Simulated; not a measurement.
Reaction (redistribution): `O[SiH2][SiH](O)[SiH3]` + `C[CH2][AlH][Br]` → `[SiH3][CH2][AlH][Br]` + `C[SiH](O)[SiH2]O`

Isolated molecules relaxed with PBE0-D4/def2-TZVP; ΔE leaves out vibrations. CBS: MP2 limit from def2 TZ/QZ plus the TZ coupled-cluster correction, frozen cores. Functionals use def2-TZVPP. For Br outer-core shells are correlated without core-valence functions, which leaves a few kJ/mol of doubt a bond. Scalar relativity is left out up to krypton. One conformer a species, not always the lowest.

`O[SiH2][SiH](O)[SiH3]`:

Cartesian coordinates in Å:
```
O -1.883 -1.820 -0.315
Si -1.604 -0.350 0.415
Si 0.312 0.319 -0.776
O 0.888 -1.076 -1.465
Si 1.956 1.268 0.592
H -2.591 -2.371 0.020
H -2.778 0.559 0.273
H -1.375 -0.530 1.878
H -0.072 1.316 -1.820
H 0.238 -1.784 -1.512
H 3.183 1.616 -0.175
H 2.322 0.337 1.693
H 1.404 2.515 1.192
```

`C[CH2][AlH][Br]`:

```xyz
10

C    -0.393    1.191   -0.426
C     0.152    0.254    0.649
Al    0.405   -1.615    0.160
Br   -0.150   -2.288   -1.932
H    -1.372    0.865   -0.785
H    -0.503    2.214   -0.055
H     0.264    1.227   -1.298
H     1.120    0.616    1.024
H    -0.499    0.261    1.535
H     0.977   -2.725    1.129
```

`[SiH3][CH2][AlH][Br]`:

Z-matrix (Å, degrees):
```
Si
C 1 1.870
H 1 1.491 2 110.0
H 1 1.488 2 112.1 3 120.2
H 1 1.487 2 110.2 3 -118.8
Al 2 1.935 1 113.8 3 55.7
H 2 1.096 1 108.4 3 -65.8
H 2 1.096 1 107.9 3 177.1
Br 6 2.261 2 117.9 1 81.5
H 6 1.577 2 124.7 1 -97.5
```

`C[SiH](O)[SiH2]O`:

```xyz
13

C    -1.666    0.741   -1.135
Si   -0.213    0.844    0.024
O    -0.770    0.824    1.583
Si    1.262   -0.987   -0.089
O     1.604   -1.194    1.529
H    -2.354    1.570   -0.952
H    -2.212   -0.195   -1.001
H    -1.333    0.802   -2.175
H     0.531    2.109   -0.252
H    -0.197    0.370    2.207
H     0.645   -2.227   -0.651
H     2.512   -0.751   -0.870
H     2.190   -1.909    1.782
```

**Question.** Is it downhill or uphill in electronic energy at CCSD(T)/CBS, and by how much? (An estimate is asked.)

**Answer.** Computed: Downhill: ΔE = -0.77 eV.

**Question.** What do these levels give: r2SCAN-D4, ωB97X-V, MP2/def2-TZVPP, HF/def2-QZVPP, HF/CBS(def2), CCSD/CBS(def2)? (An estimate is asked.)

**Answer.** The program gave: r2SCAN-D4 -0.76, ωB97X-V -0.73, MP2/def2-TZVPP -0.85, HF/def2-QZVPP -0.80, HF/CBS(def2) -0.80, CCSD/CBS(def2) -0.78 eV.

Largest T1 diagnostic among the species: 0.013.

From PBE to PBE0 (25 % exact exchange), in def2-TZVPP and without D4, ΔE moves by −0.05 eV.

Wall times of runs on species here (10 to 13 atoms): PBE0-D4/def2-TZVPP single point (4 runs), 1.6 to 5.5 s each; r2SCAN-D4/def2-TZVPP single point (4 runs), 2.3 to 7 s each; wB97X-V/def2-TZVPP single point (4 runs), 3.7 to 13 s each; PBE0-D4/def2-TZVP relaxation (4 runs), 15 s to 2.3 min each; PBE0-D4/def2-TZVP vibrational analysis, 74 s; CCSD(T)/def2-TZVPP single point (4 runs), 52 s to 5.7 min each. They ran on 4 threads of Arm Neoverse V1 or Arm Neoverse V2 (where recorded). Some hosts were shared, and the program was a development build.
